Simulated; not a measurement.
`C[B](C)[ZnH]` + `C[SiH2]O` → `C[SiH2][O][ZnH]` + `CBC`  (cleavage of the Zn–B bond)

Calculated with an electronic-structure code (gas phase, PBE0-D4/def2-TZVP geometries, no zero-point term in ΔE). CCSD(T)/CBS adds triple-zeta CCSD(T) − MP2 to the extrapolated MP2 energy (def2 sets, frozen cores). This one scheme is used for every species. Functionals use def2-TZVPP. B3LYP here is the variant with VWN-RPA as its local correlation; programs differ in this. Scalar relativity is left out up to krypton. Each species was taken in one conformer, which may not be the lowest.

**Question.** Is it downhill or uphill in electronic energy at CCSD(T)/CBS, and by how much? (Estimate.)

**Answer.** The calculation gave: Downhill: ΔE = -112.9 kJ/mol.

**Question.** What do these levels give: r2SCAN0-D4, ωB97X-V, ωB97M-V, B3LYP, CAM-B3LYP, MP2/CBS(def2)? (Best estimate.)

**Answer.** The calculation gave: r2SCAN0-D4 -111.3, ωB97X-V -112.1, ωB97M-V -106.8, B3LYP -110.0, CAM-B3LYP -116.3, MP2/CBS(def2) -117.3 kJ/mol.

Largest T1 diagnostic among the species: 0.015.

Leaving LDA and LC-ωPBE aside and taking each functional with its dispersion term where it has one, the values, not all of them listed here, spread over 26.0 kJ/mol, from BHLYP-D4 to revPBE-D4. From BLYP to BHLYP (50 % exact exchange), in def2-TZVPP and without D4, ΔE moves by −13.2 kJ/mol. At CCSD(T), def2-SVP lies −8.1 kJ/mol from the extrapolated value and def2-TZVPP −0.2 kJ/mol.

Wall times of runs on species here (9 to 11 atoms): revPBE-D4/def2-TZVPP single point (4 runs), 2.3 to 3.1 s each on 2 to 4 threads; PBE0-D4/def2-TZVP vibrational analysis (4 runs), 88 s to 2.3 min each on 2 to 4 threads, plus one NVIDIA H100 GPU for one of the runs. The processor was AMD EPYC 7R13 (where recorded). Some hosts and some GPUs were shared, so the times are rough. The program was a development build.
